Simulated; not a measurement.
Reactions of CH6AlIn (`[AlH2][CH2][InH2]`).

Computed with an electronic-structure code on PBE0-D4/def2-TZVP structures; ΔE is electronic, products minus reactants. CBS: MP2 limit from def2 TZ/QZ plus the TZ coupled-cluster correction, frozen cores. This one scheme is used for every species. def2 core potentials past Kr. For In outer-core shells are correlated without core-valence functions, which leaves a few kJ/mol of doubt a bond. One conformer a species, not always the lowest. Close contacts that the SMILES don't draw, and that count in the energies: S···Al 2.50 Å in `[AlH2][O]CS[SiH3]`; In···O 2.48 Å in `OC[CH2][InH2]`.

(1) Order these by ΔE at CCSD(T)/CBS, lowest first. (Best estimate.)
A. `[AlH2][CH2][InH2]` + `NCNCO` → `NC[NH][AlH2]` + `OC[CH2][InH2]`
B. `[AlH2][CH2][InH2]` + `C=[N][AlH2]` → `C=[N][InH2]` + `[AlH2][CH2][AlH2]`
C. `[AlH2][CH2][InH2]` + `CC[N](C)[AlH2]` → `CC[N](C)[InH2]` + `[AlH2][CH2][AlH2]`
D. `[AlH2][CH2][InH2]` + `C[SiH2]BN` → `C[SiH2]B[NH][AlH2]` + `[CH3][InH2]`
E. `[AlH2][CH2][InH2]` + `O=CN[SiH3]` → `O=C[N]([AlH2])[SiH3]` + `[CH3][InH2]`
F. `[AlH2][CH2][InH2]` + `COC(=N)O` → `N=C(O)[O][InH2]` + `C[CH2][AlH2]`
G. `[AlH2][CH2][InH2]` + `OCS[SiH3]` → `[AlH2][O]CS[SiH3]` + `[CH3][InH2]`
H. `[AlH2][CH2][InH2]` + CH₃OH → `C[O][InH2]` + `[CH3][AlH2]`

Largest T1 diagnostic: 0.017, for `C[O][InH2]`.

Results:

(1) G (-135.3 kJ/mol), A (-93.9 kJ/mol), F (-79.1 kJ/mol), E (-68.3 kJ/mol), D (-46.4 kJ/mol), H (-32.5 kJ/mol), C (+46.1 kJ/mol), B (+63.0 kJ/mol).

Wall times of runs on species here (6 to 15 atoms): PBE0-D4/def2-TZVP relaxation (22 runs), 4.3 to 57 s each on 2 to 8 threads, plus one NVIDIA H100 GPU for one of the runs; PBE0-D4/def2-TZVP vibrational analysis (18 runs), 29 s to 3.2 min each on 2 to 8 threads, plus one NVIDIA H100 GPU for one of the runs. They ran on various AMD EPYC and Arm Neoverse processors (where recorded). Some hosts and some GPUs were shared, so the times are rough. The program was a development build.
